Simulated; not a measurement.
Relaxation of a periodic cell of 15 atoms, ZnH8Cl2O4 (contents 4 H2O + 1 Zn + 2 Cl, density as packed 1.43 g/cm³ with natural masses), to a largest force component of 0.3 eV/Å in at most 15 steps.

Computed with an electronic-structure code, DFT PBE, scalar-relativistic, plane waves, PAW. Settings: cutoff 420 eV, k mesh 1x1x1, fermi-dirac smearing 0.02 eV, no spin polarisation.

```xyz
15
Lattice="6.2300 0.0000 0.0000 0.0000 6.2300 0.0000 0.0000 0.0000 6.2300" Properties=species:S:1:pos:R:3:forces:R:3
O 3.471 1.074 0.989 -0.68 -1.55 0.76
H 3.377 1.905 0.501 -0.36 0.31 -0.35
H 3.484 0.396 0.298 0.29 -0.25 -0.22
O 5.235 2.688 0.630 0.71 0.94 -0.26
H 4.975 3.527 0.221 -0.35 0.26 -0.30
H 4.724 2.659 1.452 0.07 -0.16 0.14
O 1.017 3.218 4.055 0.23 0.26 -0.30
H 0.758 3.998 4.567 -0.04 0.22 -0.10
H 0.267 3.067 3.462 -0.70 -0.65 -0.87
O 0.934 5.597 1.097 0.59 -0.38 0.95
H 1.417 5.963 0.341 0.37 0.63 -0.30
H 0.244 5.051 0.691 -0.57 -0.28 0.01
Zn 3.588 5.752 4.052 -0.09 0.08 -0.13
Cl 2.160 3.441 6.099 0.52 1.21 0.92
Cl 0.385 1.169 2.391 0.02 -0.64 0.04
```

Problem. Where does it end, and by what steps?

Solution. The run ended unconverged. Limits of this set-up: coarse k mesh. After 14 steps the energy has fallen by 7.221 eV; Cl14 moved furthest, 2.18 Å. Joined: Zn13–Cl14, Zn13–Cl15.

```json
{"step": "0", "energy less start (eV)": "0.0000", "largest force component (eV/Å)": "1.551", "accepted": "yes"}
{"step": "1", "energy less start (eV)": "-0.8716", "largest force component (eV/Å)": "1.050", "accepted": "yes"}
{"step": "2", "energy less start (eV)": "-1.4408", "largest force component (eV/Å)": "1.157", "accepted": "yes"}
{"step": "3", "energy less start (eV)": "-2.0122", "largest force component (eV/Å)": "1.562", "accepted": "yes"}
{"step": "4", "energy less start (eV)": "-2.4718", "largest force component (eV/Å)": "2.122", "accepted": "yes"}
{"step": "5", "energy less start (eV)": "-2.8948", "largest force component (eV/Å)": "1.492", "accepted": "yes"}
{"step": "6", "energy less start (eV)": "-3.1796", "largest force component (eV/Å)": "1.596", "accepted": "yes"}
{"step": "7", "energy less start (eV)": "-3.3693", "largest force component (eV/Å)": "1.237", "accepted": "yes"}
{"step": "8", "energy less start (eV)": "-3.5361", "largest force component (eV/Å)": "0.724", "accepted": "yes"}
{"step": "9", "energy less start (eV)": "-3.8166", "largest force component (eV/Å)": "0.614", "accepted": "yes"}
{"step": "10", "energy less start (eV)": "-4.3210", "largest force component (eV/Å)": "1.186", "accepted": "yes"}
{"step": "11", "energy less start (eV)": "-5.1409", "largest force component (eV/Å)": "1.684", "accepted": "yes"}
{"step": "12", "energy less start (eV)": "-5.9596", "largest force component (eV/Å)": "1.151", "accepted": "yes"}
{"step": "13", "energy less start (eV)": "-6.6653", "largest force component (eV/Å)": "1.176", "accepted": "yes"}
{"step": "14", "energy less start (eV)": "-7.2211", "largest force component (eV/Å)": "1.135", "accepted": "yes"}
```

```xyz
15
Lattice="6.2300 0.0000 0.0000 0.0000 6.2300 0.0000 0.0000 0.0000 6.2300" Properties=species:S:1:pos:R:3
O 3.092 0.961 0.838
H 2.610 1.775 0.601
H 3.271 0.493 -0.012
O 5.441 3.524 0.823
H 4.657 3.822 0.316
H 5.297 2.583 0.979
O 0.839 3.380 3.948
H 0.516 3.497 4.855
H 0.043 3.425 3.390
O 1.639 4.755 1.442
H 1.703 5.635 0.955
H 0.709 4.435 1.211
Zn 2.349 5.785 3.262
Cl 3.368 4.853 4.962
Cl 0.503 0.584 3.278
```

Run time: 24 s on 1 thread of Arm Neoverse V2 (shared host), peak memory 0.36 GiB.
